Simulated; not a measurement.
A set of 12 reactions (group exchange), with CCSD(T)/CBS values in kJ/mol:

| reaction | ΔE |
| --- | --- |
| `C=C=C[SeH]` + `BF` → `FB[SeH]` + `C=C=C` | -118.9 |
| `[CH3][AlH][CH2][TeH]` + `[NH2][AlH][SiH3]` → `[NH2][AlH][SiH2][TeH]` + `[CH3][AlH][CH3]` | -72.5 |
| `[SiH3]O[Si]O[SiH3]` + `O=CO` → `O[Si]O[SiH3]` + `O=CO[SiH3]` | 15.1 |
| `[GeH3][SeH]` + `BCC(F)S` → `B[CH2][GeH2][SeH]` + `FCS` | -33.2 |
| `O[B](F)[InH2]` + `CC(C)N` → `NB(O)F` + `C[CH](C)[InH2]` | -140.5 |
| `BC(=C)[SiH2][SiH3]` + `N[BH][GeH3]` → `[BH2][GeH2][BH]N` + `C=C[SiH2][SiH3]` | 30.1 |
| `OC(=S)[TeH]` + `CCCNC` → `CNC[TeH]` + `CCC(O)=S` | -12.6 |
| `C#CC[SeH]` + `C#CN` → `NC#C[SeH]` + `C#CC` | -17.2 |
| `[NH2][Ge]([F])([F])[Cl]` + CH₄ → `[CH3][Ge]([NH2])([F])[F]` + HCl | 64.1 |
| `C[Si](S)(Cl)Cl` + `Fc1cccs1` → `F[Si](S)(Cl)Cl` + `Cc1cccs1` | -199.7 |
| `C=C1CC(C#N)C1` + `[SiH3]Cl` → `N#C[SiH2]Cl` + `C=C1CCC1` | -33.0 |
| `C=CBB(C)F` + `CC` → `CCB(C)F` + `BC=C` | -30.3 |

Program: an electronic-structure code. Geometries: PBE0-D4/def2-TZVP. ΔE: electronic, gas phase. CCSD(T)/CBS adds triple-zeta CCSD(T) − MP2 to the extrapolated MP2 energy (def2 sets, frozen cores). This one scheme is used for every species. Functionals use def2-TZVPP. B3LYP here is the variant with VWN-RPA as its local correlation; programs differ in this. def2 core potentials past Kr. For Ge, In, Se, Te outer-core shells are correlated without core-valence functions, which leaves a few kJ/mol of doubt a bond. Scalar relativity is left out up to krypton. Each species was taken in one conformer, which may not be the lowest. Close contacts that the SMILES don't draw, and that count in the energies: Te···Al 2.86 Å in `[CH3][AlH][CH2][TeH]`; S···B 2.15 Å in `BCC(F)S`.

Give the mean, mean absolute and largest difference (level minus CCSD(T)/CBS, kJ/mol) for: r2SCAN-D4, PBE0-D4, B2PLYP, r2SCAN, PBE0, B3LYP, HF/def2-TZVPP, MP2/def2-TZVPP, SCS-MP2/def2-TZVPP, HF/def2-QZVPP, MP2/def2-QZVPP, SCS-MP2/def2-QZVPP, HF/CBS(def2), CCSD/CBS(def2). (Estimate.)

Computed: 
```
             level  mean  mean absolute  largest
         r2SCAN-D4   2.8            6.6     14.0
           PBE0-D4   3.6            7.2     16.3
            B2PLYP   1.1            3.5      7.5
            r2SCAN   2.6            6.7     14.0
              PBE0   3.0            7.3     16.4
             B3LYP   1.6            5.2     11.2
     HF/def2-TZVPP  -2.7            9.7    -32.4
    MP2/def2-TZVPP   0.2            3.8     -7.6
SCS-MP2/def2-TZVPP   0.9            2.9      9.4
     HF/def2-QZVPP  -2.6           10.1    -32.4
    MP2/def2-QZVPP  -0.5            3.8    -10.3
SCS-MP2/def2-QZVPP   0.1            3.3      8.0
      HF/CBS(def2)  -2.6           10.1    -32.4
    CCSD/CBS(def2)  -1.4            1.6     -6.5
```

The largest T1 diagnostic in the set is 0.016, for `O=CO` (customary mark 0.02).

CCSD(T)/CBS is a level of theory with its own doubt, and the functionals carry their triple-zeta basis error, so these figures describe this set and don't rank the functionals.

Wall times of runs on species here (2 to 16 atoms): PBE0-D4/def2-TZVPP single point (48 runs), 0.2 to 8.5 s each on 2 to 4 threads, plus one NVIDIA H100 GPU for one of the runs; r2SCAN-D4/def2-TZVPP single point (48 runs), 0.6 to 12 s each on 2 to 4 threads, plus one NVIDIA H100 GPU for one of the runs; MP2/def2-QZVPP single point (37 runs), 3.5 to 57 s each on 2 to 4 threads, plus one NVIDIA H100 GPU for 2 of the runs; CCSD(T)/def2-QZVPP single point (10 runs), 0.95 s to 8 min each on 2 to 4 threads, plus one NVIDIA H100 GPU for 2 of the runs; CCSD(T)/def2-TZVPP single point (48 runs), 0.25 s to 17 min each on 2 to 4 threads, plus one NVIDIA H100 GPU for 4 of the runs; PBE0-D4/def2-TZVP vibrational analysis (41 runs), 1.5 s to 10 min each on 2 to 4 threads, plus one NVIDIA H100 GPU for one of the runs. They ran on various AMD EPYC, Arm Neoverse and Intel Xeon processors (where recorded). Some hosts and some GPUs were shared, and the program was a development build.
